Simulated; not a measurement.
Reaction (redistribution): `B[SiH](F)CC` + `[AlH2][SiH2][SiH3]` → `CC[SiH](F)[AlH2]` + `B[SiH2][SiH3]`

Calculated with an electronic-structure code (gas phase, PBE0-D4/def2-TZVP geometries, no zero-point term in ΔE). CCSD(T)/CBS adds triple-zeta CCSD(T) − MP2 to the extrapolated MP2 energy (def2 sets, frozen cores). DFT in def2-TZVPP. B3LYP here is the variant with VWN-RPA as its local correlation; programs differ in this. One conformer a species, not always the lowest.

`B[SiH](F)CC`:

```xyz
13

B    -0.606    1.094    2.258
Si    0.131    0.900    0.404
F    -0.514    1.965   -0.621
C    -0.139   -0.814   -0.300
C     0.403   -0.979   -1.718
H    -0.202    0.367    3.120
H    -1.432    1.901    2.566
H     1.596    1.195    0.437
H     0.339   -1.525    0.385
H    -1.210   -1.042   -0.272
H     0.221   -1.987   -2.099
H    -0.069   -0.275   -2.407
H     1.480   -0.800   -1.754
```

`[AlH2][SiH2][SiH3]`:

```xyz
10

Al    0.252    2.201    0.150
Si   -0.973    0.109   -0.181
Si    0.498   -1.704    0.016
H     0.428    2.804    1.609
H     0.931    2.935   -1.084
H    -1.601    0.032   -1.532
H    -2.052   -0.079    0.833
H    -0.192   -3.007   -0.184
H     1.586   -1.586   -0.994
H     1.124   -1.704    1.367
```

`CC[SiH](F)[AlH2]`:

Cartesian coordinates in Å:
```
C 1.359 1.013 -1.322
C 0.826 -0.123 -0.451
Si -0.813 0.267 0.371
F -1.876 0.631 -0.793
Al -1.691 -1.550 1.800
H 2.312 0.748 -1.787
H 1.518 1.920 -0.734
H 0.657 1.260 -2.121
H 1.538 -0.366 0.348
H 0.716 -1.039 -1.042
H -0.635 1.526 1.163
H -0.793 -2.077 3.004
H -3.117 -2.210 1.564
```

`B[SiH2][SiH3]`:

Z-matrix (Å, degrees):
```
Si
Si 1 2.356
B 1 1.988 2 102.8
H 1 1.490 2 107.3 3 -121.5
H 1 1.490 2 107.3 3 121.4
H 2 1.488 1 110.0 3 -178.7
H 2 1.487 1 110.4 3 61.4
H 2 1.487 1 110.5 3 -58.7
H 3 1.195 1 120.8 2 87.2
H 3 1.195 1 120.9 2 -87.0
```

```
             species  B3LYP energy (Eh)
       `B[SiH](F)CC`         -495.37060
`[AlH2][SiH2][SiH3]`         -825.69159
  `CC[SiH](F)[AlH2]`         -712.98306
     `B[SiH2][SiH3]`         -608.07480
```

(1) Work out ΔE.

Largest T1 diagnostic among the species: 0.014.

Results:

(1) ΔE = (-712.98306) + (-608.07480) − (-495.37060) − (-825.69159) = 0.00433 Eh = +11.4 kJ/mol. CCSD(T)/CBS gives +13.7 kJ/mol.

Wall-clock times of runs on species here (10 to 13 atoms): PBE0-D4/def2-TZVPP single point (4 runs), 2.6 to 3.6 s each on 2 to 4 threads; PBE0-D4/def2-TZVP relaxation (4 runs), 19 to 45 s each on 2 to 4 threads; PBE0-D4/def2-TZVP vibrational analysis (2 runs), 96 s to 2 min each on 2 threads; CCSD(T)/def2-TZVPP single point (4 runs), 34 s to 3.1 min each on 2 to 4 threads. They ran on various Arm Neoverse and Intel Xeon processors. The hosts were shared, and the program was a development build.
